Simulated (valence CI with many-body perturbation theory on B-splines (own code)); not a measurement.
**Bk65+: electric-dipole lines**

Computed by configuration interaction combined with many-body perturbation theory (CI+MBPT): four valence electrons over a frozen Dirac-Fock core [Ar] 3d10, a basis of 11 s, 11 p, 10 d, 8 f, 5 g, 2 h functions for each j, with the one-electron correlation potential Σ1, the two-electron term Σ2, the three-electron term Σ3, Breit, model QED; selected CI, second order for the rest, scaled by the run's own slope (own B-spline code, finite nucleus).

The last digits are not significant, and no measured levels were compared; by estimate large intervals hold to a few tenths of a per cent, small ones and those within an open d or f shell to about a per cent. Among the levels kept, up to 570 cm⁻¹ of a level comes from second order outside the variational space, and about a tenth of that is noise between levels of different J, which matters for small intervals.

Lines 151 to 200 of 579 in falling wavelength, among levels below 13621 × 10³ cm⁻¹, chosen from the strongest by gf and those to the six lowest levels. Wavelengths and rates use the calculated energies. Electric multipoles are in the length gauge, E1 and E2 with the static RPA response of the core. Weak lines are less certain than strong ones. Lines between different terms over intervals too small for the method are left out, as are lines whose strength nearly cancels. The highest levels of a list are the least certain.

Levels are named by their leading jj configuration (3d3/2^4 stands for four electrons in 3d with j = 3/2), which in mixed levels can hold well under half, so a name can repeat and another be missing. Letters in brackets count levels of one name in rising energy.

```csv
λ vac (nm),Upper,Lower,A (s⁻¹),S (a.u.)
3.869,(4s 4p1/2 4p3/2 4d5/2) J=1 [b],(4s 4p1/2 4p3/2^2) J=1 [b],2.01e+11,1.73e-02
3.863,(4s 4p1/2 4d5/2^2) J=3 [b],(4s 4p1/2 4p3/2 4d5/2) J=3 [d],2.36e+11,4.70e-02
3.858,(4s^2 4d5/2^2) J=2,(4s^2 4p3/2 4d5/2) J=1,8.01e+11,1.14e-01
3.857,(4s 4p1/2 4d5/2^2) J=2 [b],(4s 4p1/2 4p3/2 4d5/2) J=1 [c],2.67e+11,3.79e-02
3.853,(4s 4p1/2 4d3/2 4d5/2) J=2 [e],(4s 4p1/2 4p3/2 4d3/2) J=1 [d],1.53e+11,2.16e-02
3.852,(4s 4p1/2 4d3/2 4d5/2) J=1 [b],(4s 4p1/2 4p3/2 4d3/2) J=1 [c],2.90e+11,2.45e-02
3.852,(4s^2 4d3/2 4d5/2) J=3,(4s^2 4p3/2 4d3/2) J=3,2.59e+11,5.12e-02
3.850,(4s 4p1/2 4d3/2 4d5/2) J=3 [b],(4s 4p1/2 4p3/2 4d3/2) J=2 [b],2.38e+11,4.70e-02
3.848,(4s 4p1/2 4d3/2 4d5/2) J=1 [c],(4s 4p1/2 4p3/2 4d3/2) J=0 [b],2.40e+11,2.02e-02
3.838,(4s 4p1/2 4p3/2 4d5/2) J=1 [a],(4s 4p1/2 4p3/2^2) J=0,3.16e+11,2.65e-02
3.838,(4p1/2^2 4p3/2 4d5/2) J=2,(4p1/2^2 4p3/2^2) J=2,4.38e+11,6.10e-02
3.837,(4s 4p1/2 4d5/2^2) J=4 [a],(4s 4p1/2 4p3/2 4d5/2) J=3 [b],5.28e+11,1.32e-01
3.835,(4s 4p1/2 4d5/2^2) J=1 [a],(4s 4p1/2 4p3/2 4d5/2) J=0,3.55e+11,2.97e-02
3.834,(4s 4p1/2^2 4d5/2) J=2,(4s 4p1/2^2 4p3/2) J=1,7.72e+11,1.07e-01
3.834,(4s 4p1/2 4d5/2^2) J=1 [a],(4s 4p1/2 4p3/2 4d5/2) J=1 [c],7.31e+11,6.10e-02
3.832,(4s 4p1/2 4p3/2 4d5/2) J=3 [a],(4s 4p1/2 4p3/2^2) J=3,1.06e+11,2.05e-02
3.829,(4s^2 4d3/2 4d5/2) J=4,(4s^2 4p3/2 4d3/2) J=3,9.79e+10,2.44e-02
3.827,(4s^2 4d3/2 4d5/2) J=3,(4s^2 4p3/2 4d3/2) J=2,1.34e+11,2.59e-02
3.822,(4s^2 4d5/2^2) J=4,(4s^2 4p3/2 4d5/2) J=3,2.08e+12,5.17e-01
3.822,(4s 4p1/2 4d3/2 4d5/2) J=3 [c],(4s 4p1/2 4p3/2 4d3/2) J=2 [c],1.36e+11,2.62e-02
3.819,(4s 4p1/2 4d3/2 4d5/2) J=5,(4s 4p1/2 4p3/2 4d3/2) J=4,1.83e+11,5.54e-02
3.815,(4s 4p1/2 4d3/2 4d5/2) J=3 [a],(4s 4p1/2 4p3/2 4d3/2) J=3 [a],2.49e+11,4.77e-02
3.815,(4s 4p1/2 4d5/2^2) J=3 [a],(4s 4p1/2 4p3/2 4d5/2) J=4 [c],1.43e+11,2.74e-02
3.812,(4s 4p1/2 4d3/2 4d5/2) J=1 [b],(4s 4p1/2 4p3/2 4d3/2) J=1 [b],2.86e+11,2.35e-02
3.803,(4s^2 4p3/2 4d5/2) J=2,(4s^2 4p3/2^2) J=2,6.90e+11,9.37e-02
3.798,(4s^2 4d5/2^2) J=2,(4s^2 4p3/2 4d5/2) J=3,2.75e+11,3.72e-02
3.797,(4s 4p1/2 4d3/2 4d5/2) J=1 [c],(4s 4p1/2 4p3/2 4d3/2) J=1 [d],4.90e+11,3.97e-02
3.794,(4s 4p1/2 4d5/2^2) J=2 [a],(4s 4p1/2 4p3/2 4d5/2) J=1 [a],3.29e+11,4.43e-02
3.792,(4s 4p1/2 4d5/2^2) J=0,(4s 4p1/2 4p3/2 4d5/2) J=1 [b],1.16e+12,3.12e-02
3.790,(4s 4p1/2 4d3/2 4d5/2) J=3 [c],(4s 4p1/2 4p3/2 4d3/2) J=3 [b],1.61e+11,3.03e-02
3.787,(4s 4p1/2 4d3/2 4d5/2) J=4 [a],(4s 4p1/2 4p3/2 4d3/2) J=3 [a],2.48e+11,5.99e-02
3.780,(4s 4p1/2 4d5/2^2) J=1 [b],(4s 4p1/2 4p3/2 4d5/2) J=2 [c],1.09e+12,8.73e-02
3.779,(4s 4p1/2 4d5/2^2) J=5,(4s 4p1/2 4p3/2 4d5/2) J=4 [b],7.67e+11,2.25e-01
3.775,(4s^2 4p1/2 4d5/2) J=2,(4s^2 4p1/2 4p3/2) J=2,1.41e+11,1.88e-02
3.772,(4s^2 4d3/2 4d5/2) J=2,(4s^2 4p3/2 4d3/2) J=1,1.65e+11,2.19e-02
3.771,(4s 4p1/2 4d3/2 4d5/2) J=2 [b],(4s 4p1/2 4p3/2 4d3/2) J=2 [b],4.69e+11,6.21e-02
3.767,(4s 4p1/2 4d3/2 4d5/2) J=2 [c],(4s 4p1/2 4p3/2 4d3/2) J=2 [c],2.06e+11,2.71e-02
3.766,(4s 4p1/2 4d3/2 4d5/2) J=3 [a],(4s 4p1/2 4p3/2 4d3/2) J=2 [a],3.12e+11,5.77e-02
3.766,(4s 4p1/2 4d3/2 4d5/2) J=4 [b],(4s 4p1/2 4p3/2 4d3/2) J=4,1.37e+11,3.25e-02
3.766,(4s 4p1/2 4p3/2 4d5/2) J=2 [a],(4s 4p1/2 4p3/2^2) J=2 [a],6.74e+11,8.89e-02
3.764,(4s 4p1/2 4p3/2 4d5/2) J=0,(4s 4p1/2 4p3/2^2) J=1 [b],7.97e+11,2.10e-02
3.764,(4s 4p1/2 4d5/2^2) J=4 [a],(4s 4p1/2 4p3/2 4d5/2) J=3 [a],1.06e+12,2.51e-01
3.763,(4p1/2^2 4p3/2 4d5/2) J=1,(4p1/2^2 4p3/2^2) J=0,8.58e+11,6.77e-02
3.759,(4s 4p1/2 4p3/2 4d5/2) J=3 [b],(4s 4p1/2 4p3/2^2) J=3,6.23e+11,1.14e-01
3.757,(4s 4p1/2 4d5/2^2) J=1 [b],(4s 4p1/2 4p3/2 4d5/2) J=1 [c],4.19e+11,3.29e-02
3.756,(4s^2 4p1/2 4d5/2) J=3,(4s^2 4p1/2 4p3/2) J=2,9.08e+11,1.66e-01
3.754,(4s 4p1/2 4d5/2^2) J=2 [b],(4s 4p1/2 4p3/2 4d5/2) J=1 [b],3.34e+11,4.37e-02
3.748,(4s 4p1/2 4d3/2 4d5/2) J=2 [c],(4s 4p1/2 4p3/2 4d3/2) J=1 [b],1.81e+11,2.35e-02
3.747,(4s 4p1/2 4d3/2 4d5/2) J=1 [b],(4s 4p1/2 4p3/2 4d3/2) J=2 [b],2.39e+11,1.86e-02
3.743,(4s 4p1/2 4p3/2 4d5/2) J=2 [c],(4s 4p1/2 4p3/2^2) J=1 [b],1.67e+11,2.16e-02
```

The calculation behind this needed 2.8 min (wall time) on one thread of Arm Neoverse V1. The host was shared with other jobs, which can slow a run.
